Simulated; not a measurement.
Consider the ligand exchange at the Al–S bond: `[AlH2][S][AlH][SiH3]` + `N=C[SeH]` → `[AlH2]/[N]=C\[SeH]` + `[SiH3][AlH][SH]`.

Program: an electronic-structure code. Geometries: PBE0-D4/def2-TZVP. ΔE: electronic, gas phase. CBS: MP2 limit from def2 TZ/QZ plus the TZ coupled-cluster correction, frozen cores. Functionals use def2-TZVPP. HSE06 is defined as in plane-wave codes. For Se outer-core shells are correlated without core-valence functions, which leaves a few kJ/mol of doubt a bond. Scalar relativity is left out up to krypton. One conformer a species, not always the lowest. Close contacts that the SMILES don't draw, and that count in the energies: H···Al 2.01 Å in `[AlH2][S][AlH][SiH3]`.

`[AlH2][S][AlH][SiH3]`:

```xyz
10

Al    1.042   -0.046   -1.382
S     0.183   -2.100   -1.160
Al   -1.248   -1.329    0.249
Si   -0.307    0.765    1.135
H     0.040    1.050   -1.951
H     2.615    0.085   -1.475
H    -2.565   -2.053    0.730
H    -0.941    2.083    0.879
H     1.048    0.843    0.417
H     0.132    0.701    2.558
```

`N=C[SeH]`:

Z-matrix (Å, degrees):
```
C
Se 1 1.903
N 1 1.257 2 119.6
H 1 1.094 2 114.0 3 180.0
H 2 1.468 1 94.0 3 -180.0
H 3 1.018 1 111.3 2 -180.0
```

`[AlH2]/[N]=C\[SeH]`:

Cartesian coordinates in Å:
```
Al 0.470 1.985 0.044
N 0.045 0.304 -0.206
C -0.250 -0.887 -0.328
Se -0.346 -2.115 1.160
H 2.000 2.365 -0.039
H -0.710 2.999 0.311
H -0.487 -1.379 -1.280
H -0.722 -3.272 0.337
```

`[SiH3][AlH][SH]`:

```xyz
8

Si   -0.322   -1.266    0.851
Al   -0.127    0.600   -0.719
S     1.448    2.060   -0.317
H     0.652   -1.154    1.972
H    -0.080   -2.564    0.159
H    -1.692   -1.327    1.437
H    -1.039    0.832   -1.995
H     1.159    2.818   -1.388
```

```tsv
level	ΔE (kcal/mol)	difference from CCSD(T)/CBS
r2SCAN-D4	7.2	-0.7
PBE0-D4	9.2	1.3
BHLYP-D4	5.0	-2.9
CAM-B3LYP-D4	3.3	-4.6
ωB97M-V	8.0	0.1
PBE-QIDH	8.9	1.0
revPBE	5.2	-2.7
BLYP	-0.8	-8.7
r2SCAN	7.0	-0.9
PBE0	8.0	0.1
r2SCAN0	8.0	0.1
HSE06	8.0	0.1
CAM-B3LYP	2.1	-5.8
HF/def2-QZVPP	1.1	-6.8
SCS-MP2/def2-QZVPP	6.0	-1.9
HF/CBS(def2)	1.1	-6.8
CCSD(T)/CBS	7.9	0
```

Task: What do rigid-rotor, harmonic-oscillator terms from PBE0-D4/def2-TZVP frequencies (298.15 K, 1 bar) make of the CCSD(T)/CBS value? (An estimate is asked.)

Result: The calculation gave: ΔZPE = -2.8 kcal/mol, ΔH = +5.7 kcal/mol, ΔS = 32 J/(mol·K), ΔG = +3.4 kcal/mol. Modes under 50 cm⁻¹ make the entropy rough.

Largest T1 diagnostic among the species: 0.013.

The D4 term adds +2.2 kcal/mol with B3LYP and +1.1 kcal/mol with PBE0; it sums over pairs of atoms, weighted by their polarisabilities, and B3LYP, whose exchange is more repulsive, gets the larger term. Leaving LDA and LC-ωPBE aside and taking each functional with its dispersion term where it has one, the values, not all of them listed here, spread over 7.2 kcal/mol, from BLYP-D4 to PBE0-D4. LDA lies +2.3 kcal/mol from PBE without D4. From PBE to PBE0 (25 % exact exchange), in def2-TZVPP and without D4, ΔE moves by +1.5 kcal/mol.

B3LYP here is the variant with VWN-RPA as its local correlation; programs differ in this.

CCSD(T)/CBS has its own doubt, a few kJ/mol and more with outer-core shells, so smaller differences from it don't rank the levels.

Wall-clock times of runs on species here (6 to 10 atoms): BLYP-D4/def2-TZVPP single point (4 runs), 1.1 to 6 s each; PBE0-D4/def2-TZVPP single point (4 runs), 1.5 to 8.5 s each; B3LYP-D4/def2-TZVPP single point (4 runs), 1.9 to 13 s each; B97M-V/def2-TZVPP single point (4 runs), 4.6 to 20 s each; PBE0-D4/def2-TZVP relaxation (4 runs), 13 s to 2.3 min each; PBE0-D4/def2-TZVP vibrational analysis (4 runs), 45 s to 4.4 min each. They ran on 2 threads of Arm Neoverse V1 or Arm Neoverse V2. The hosts were shared, and the program was a development build.
